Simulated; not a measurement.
Consider the ligand exchange at the Si–O bond: `C=CCO[SiH3]` + `OB(O)O` → `OB(O)O[SiH3]` + `C=CCO`.

Program: an electronic-structure code. Geometries: PBE0-D4/def2-TZVP. ΔE: electronic, gas phase. CCSD(T)/CBS is the MP2 limit (def2-TZVPP, def2-QZVPP) plus CCSD(T) − MP2 in def2-TZVPP, frozen cores. This one scheme is used for every species. Functionals use def2-TZVPP. B3LYP here is the variant with VWN-RPA as its local correlation; programs differ in this. One conformer a species, not always the lowest.

`C=CCO[SiH3]`:

Z-matrix (Å, degrees):
```
C
C 1 1.489
O 1 1.416 2 109.6
H 1 1.098 2 109.9 3 122.0
H 1 1.100 2 109.5 3 -120.1
C 2 1.324 1 124.0 3 -128.9
H 2 1.087 1 115.4 3 51.9
Si 3 1.643 1 122.3 2 179.5
H 6 1.084 2 121.7 1 -178.2
H 6 1.086 2 121.4 1 1.6
H 8 1.480 3 106.5 1 179.6
H 8 1.490 3 110.8 1 59.5
H 8 1.490 3 110.8 1 -60.3
```

`OB(O)O`:

```xyz
7

O     1.142   -0.617    0.426
B     0.000    0.000    0.000
O    -0.793    0.662    0.894
O    -0.349   -0.044   -1.320
H     1.278   -0.516    1.370
H    -1.563    1.053    0.476
H     0.285   -0.536   -1.846
```

`OB(O)O[SiH3]`:

Z-matrix (Å, degrees):
```
Si
O 1 1.653
H 1 1.484 2 110.7
H 1 1.484 2 110.7 3 121.9
H 1 1.482 2 106.3 3 -119.0
B 2 1.365 1 130.1 3 -60.9
O 6 1.366 2 120.9 1 180.0
O 6 1.365 2 119.4 1 -0.0
H 7 0.960 6 112.1 2 0.0
H 8 0.960 6 112.6 2 180.0
```

`C=CCO`:

Z-matrix (Å, degrees):
```
C
C 1 1.492
O 1 1.415 2 112.1
H 1 1.099 2 109.9 3 -124.6
H 1 1.094 2 110.3 3 117.1
C 2 1.326 1 124.1 3 122.6
H 2 1.088 1 115.7 3 -56.1
H 3 0.961 1 107.6 2 -55.7
H 6 1.086 2 121.2 1 0.9
H 6 1.084 2 121.9 1 -179.7
```

| level | ΔE (kJ/mol) | difference from CCSD(T)/CBS |
| --- | --- | --- |
| PBE-D4 | -4.7 | 1.4 |
| r2SCAN-D4 | -6.0 | 0.1 |
| PBE0-D4 | -5.2 | 0.9 |
| B3LYP-D4 | -5.3 | 0.8 |
| ωB97X-V | -5.7 | 0.4 |
| ωB97M-V | -5.6 | 0.5 |
| B2PLYP | -5.3 | 0.8 |
| PBE | -5.0 | 1.1 |
| r2SCAN | -6.2 | -0.1 |
| PBE0 | -5.6 | 0.5 |
| B3LYP | -5.7 | 0.4 |
| HF/def2-TZVPP | -8.1 | -2.0 |
| MP2/def2-TZVPP | -4.6 | 1.5 |
| SCS-MP2/def2-TZVPP | -5.4 | 0.7 |
| CCSD/def2-TZVPP | -6.0 | 0.1 |
| CCSD(T)/def2-TZVPP | -5.7 | 0.4 |
| HF/def2-QZVPP | -8.3 | -2.2 |
| MP2/def2-QZVPP | -4.9 | 1.2 |
| SCS-MP2/def2-QZVPP | -5.7 | 0.4 |
| HF/CBS(def2) | -8.3 | -2.2 |
| MP2/CBS(def2) | -5.0 | 1.1 |
| CCSD/CBS(def2) | -6.4 | -0.3 |
| CCSD(T)/CBS | -6.1 | 0 |

Largest T1 diagnostic among the species: 0.012.

CCSD(T)/CBS has its own doubt, a few kJ/mol and more with outer-core shells, so smaller differences from it don't rank the levels.

Wall-clock times of runs on species here (7 to 13 atoms): PBE-D4/def2-TZVPP single point (4 runs), 1.2 to 3 s each on 2 to 4 threads; B3LYP-D4/def2-TZVPP single point (4 runs), 1.7 to 5.5 s each on 2 to 4 threads; wB97X-V/def2-TZVPP single point (4 runs), 3.3 to 9.5 s each on 2 to 4 threads; CCSD(T)/def2-QZVPP single point, 11 s on one NVIDIA H100 GPU, with 2 threads; MP2/def2-QZVPP single point (3 runs), 18 to 29 s each on 4 threads; PBE0-D4/def2-TZVP vibrational analysis (3 runs), 60 s to 3.1 min each on 4 threads. They ran on AMD EPYC 7R13 or Arm Neoverse V1 (where recorded). Some hosts and some GPUs were shared, so the times are rough. The program was a development build.
